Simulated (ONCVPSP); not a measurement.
polonium (Po), ONCV: configuration errors across variants

* Element: Po (Z = 84)
* Generator: ONCVPSP 4.0.1
* Type: optimised norm-conserving Vanderbilt (ONCV)
* Functional: PBE
* Relativity: scalar-relativistic
* Frozen core: [Kr] 4d10 4f14
* Valence charge: 24
* Reference configuration: 5s2 5p6 5d10 6s2 6p4
* Partial waves: 5s+6s: rc 1.30 bohr, ncon 3, nbas 6, qcut 8.4 1/bohr, 2 projectors; 5p+6p: rc 1.65 bohr, ncon 4, nbas 8, qcut 10.4 1/bohr, 2 projectors; 5d: rc 1.90 bohr, ncon 4, nbas 8, qcut 7.2 1/bohr, 2 projectors, debl 3.3 Ha; f scattering state at 0.11 Ha: rc 1.90 bohr, ncon 3, nbas 7, qcut 6.8 1/bohr, 3 projectors, debl 1.7 Ha
* Local potential: polynomial inside 0.85 bohr (lpopt 5, dvloc0 0 Ha)
* Core correction: polynomial model core, fcfact 0.15

All-electron excitation energies from the reference (eV): (1) 5s2 5p6 5d10 6s2 6p3 9.210; (2) 5s2 5p6 5d10 6s2 6p2 26.205; (3) 5s2 5p6 5d10 6s2 6p1 51.714; (4) 5s2 5p6 5d10 6s2 6p3.5 3.686.

A true bound ghost makes a file unfit for plane-wave use even where its test errors are small: the radial tests pick states by their node count and pass the ghost by.

Errors AE − PS in meV (a dash: test not solved or not reliable):

```tsv
change	(1)	(2)	(3)	(4)	bound ghosts	GHOST(+) flags above zero
base	-4.3	-13	-30	-1.7	s	p, d
d: qcut 4.5	-4.6	-16	-41	-1.7	s	p, d
d: qcut 5.6	-4.4	-14	-34	-1.7	s	p, d
d: qcut 6.3	-4.3	-14	-32	-1.7	s	p, d
d: qcut 7	-4.3	-14	-30	-1.7	s	p
d: qcut 8	-4.3	-13	-29	-1.7	s	p, d
d: qcut 8.8	-4.2	-13	-29	-1.7	s	p, d
d: qcut 9.5	-4.2	-13	-28	-1.7	s	p
d: qcut 10.2	-4.2	-13	-28	-1.7	s	p
d: qcut 10.8	-4.2	-13	-28	-1.7	s	p
```

Task: Give the same row for: d: qcut 4.9.

Result: -4.5, -15, -38, -1.7; bound ghosts: s; GHOST(+) flags above zero: p, d.

Time and hardware: 11 timed runs behind this needed 5.5 to 5.8 s of wall time each (median 5.5 s), on one thread (processor not recorded).
